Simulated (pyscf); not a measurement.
Elementary routes open to silanone (O=SiH₂) + silanol (HO–SiH₃) in the gas phase (singlet surface):
A. HO–SiH₂–O–SiH₃ (H–O broken; H–O, O–Si formed)
B. HO–SiH₂–O–SiH₃ (H–Si broken; O–Si, H–Si formed)

Optimised with ωB97X-D3(BJ)/def2-SVP in PySCF. Correlated levels are frozen-core, on RHF or UHF. ΔMP2 is the change of the MP2 total energy from the triple- to the quadruple-zeta basis.

Q: Rank the routes by free-energy barrier at 600 K, lowest first, for CCSD(T)/def2-TZVPP + ΔMP2(QZVPP) energies (ideal gas, 1 atm, RRHO with modes under 100 cm⁻¹ raised to 100, one conformer, R ln 2 for chiral ones without a mode under 150 cm⁻¹).

A: A (5.8 kcal/mol), B (15.1 kcal/mol)

Route A is the fastest of these, ahead of the next by 9.3 kcal/mol. Both routes give the same product (ΔG = -51.8 kcal/mol), so only the barriers tell them apart. At 1200 K A is still the fastest. A: On the reactant side the descent ends in an adduct with a O–Si contact, 22.0 kcal/mol under the separated species and 1.6 kcal/mol under the saddle at ωB97X-D3(BJ)/def2-TZVP. B: On the reactant side the descent ends in a bound adduct, 17.1 kcal/mol under the separated species and 0.2 kcal/mol under the saddle at ωB97X-D3(BJ)/def2-TZVP. Only these routes are compared; each barrier is that of the saddle found, and lower ones may exist. The CCSD(T) − MP2 part came from the unnamed code, without density fitting, on the same reference.
